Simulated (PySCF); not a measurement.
A geometry optimisation on cis-Si(py)2Cl4, `Cl[Si](Cl)(Cl)(Cl)(<-n1ccccc1)<-n1ccccc1`.

Method: PBE0-D3(BJ)/def2-SVP geometry optimisation, gas phase (PySCF 2.14.0). Start geometry: GFN2-xTB. The command runs a driver script over a list of jobs; the input below is this job's line of settings and its coordinates in Å.

Command:
```bash
OMP_NUM_THREADS=2 python probes_run.py task.json out
```

Input:
```
{"job": {"xc": "PBE0", "basis": "def2-SVP", "d3": "d3bj", "grid": 1, "maxiter": 40, "shake": 0.03, "kind": "geom"}, "charge": 0, "multiplicity": 1}
Si    -1.445950    -0.126780    -1.515270
N     -1.419040    -0.061310     0.641800
C     -0.697120     0.792420     1.293920
C     -0.524460     0.854060     2.691480
C     -1.454030    -0.038200     3.376350
C     -2.253990    -0.885040     2.688270
C     -2.159180    -0.886840     1.313410
H      0.014280     1.487540     0.715780
H      0.006630     1.571370     3.266760
H     -1.473510    -0.010210     4.517290
H     -2.927380    -1.599330     3.222500
H     -2.774710    -1.545300     0.739510
Cl    -1.372590    -0.039700    -3.659910
N      0.624730     0.037320    -1.361910
C      1.347140    -0.798420    -0.574870
C      2.741400    -0.729840    -0.520520
C      3.440100     0.113640    -1.396280
C      2.679590     0.925590    -2.212640
C      1.318810     0.827250    -2.185320
H      0.708270    -1.410380     0.062130
H      3.212770    -1.435480     0.099480
H      4.536460     0.034540    -1.423930
H      3.217900     1.621260    -2.974550
H      0.705640     1.486270    -2.846880
Cl    -3.564830    -0.135630    -1.341660
Cl    -1.404920     2.122730    -1.324990
Cl    -1.234610    -2.217180    -1.269550
```

Output:
```
step   0  E = -2624.75831511  max force = 0.091148
step   1  E = -2624.76835432  max force = 0.053589
step   2  E = -2624.78238383  max force = 0.039424
step   3  E = -2624.79008864  max force = 0.019669
step   4  E = -2624.79248665  max force = 0.017405
step   5  E = -2624.79310222  max force = 0.010500
step   6  E = -2624.78779772  max force = 0.020145
step   7  E = -2624.79446484  max force = 0.006146
step   8  E = -2624.79467220  max force = 0.006268
step   9  E = -2624.79462660  max force = 0.003662
step  10  E = -2624.79493657  max force = 0.001748
step  11  E = -2624.79498035  max force = 0.001874
step  12  E = -2624.79501076  max force = 0.001084
step  13  E = -2624.79502062  max force = 0.001558
step  14  E = -2624.79504454  max force = 0.000431
step  15  E = -2624.79504448  max force = 0.000241
optimisation converged
```

Energies in Eh; «max force» is the largest Cartesian gradient component in Eh/bohr.

Problem. How much energy does the optimisation release, in eV?

Solution. E(step 0) − E(last step) = 0.036729 Eh, which is 0.999 eV.

Main results: final energy -2624.79504 Eh after 15 steps; dipole 11.23 D.

Problem. Give the final coordinates.

Solution. 0.081 Å rms from the input after alignment:
```
atom  x, y, z in Å
Si1   -1.4679   -0.0553   -1.4789
N2    -1.3756   -0.0350    0.6062
C3    -0.6167    0.8382    1.2785
C4    -0.5879    0.8779    2.6656
C5    -1.3883   -0.0098    3.3787
C6    -2.1859   -0.9056    2.6726
C7    -2.1503   -0.8917    1.2849
H8    -0.0451    1.5404    0.6707
H9     0.0493    1.6062    3.1692
H10   -1.3958    0.0010    4.4711
H11   -2.8379   -1.6156    3.1831
H12   -2.7495   -1.5717    0.6784
Cl13  -1.3119   -0.0766   -3.6077
N14    0.6162    0.0042   -1.3623
C15    1.3096   -0.8148   -0.5628
C16    2.6966   -0.8017   -0.5169
C17    3.3879    0.0807   -1.3423
C18    2.6604    0.9191   -2.1816
C19    1.2738    0.8553   -2.1610
H20    0.7209   -1.5171    0.0284
H21    3.2183   -1.4863    0.1534
H22    4.4801    0.1097   -1.3363
H23    3.1531    1.6222   -2.8543
H24    0.6509    1.4891   -2.7930
Cl25  -3.5977   -0.1083   -1.3459
Cl26  -1.3930    2.1314   -1.3558
Cl27  -1.2663   -2.2316   -1.3214
```

On 2 threads, Intel Xeon Platinum 8488C (x86_64), on a shared host, this took 18 min wall, 38 min CPU and 3.4 GiB of memory at its peak.
Labels such as C1 count atoms from 1, the log's own numbers from 0.
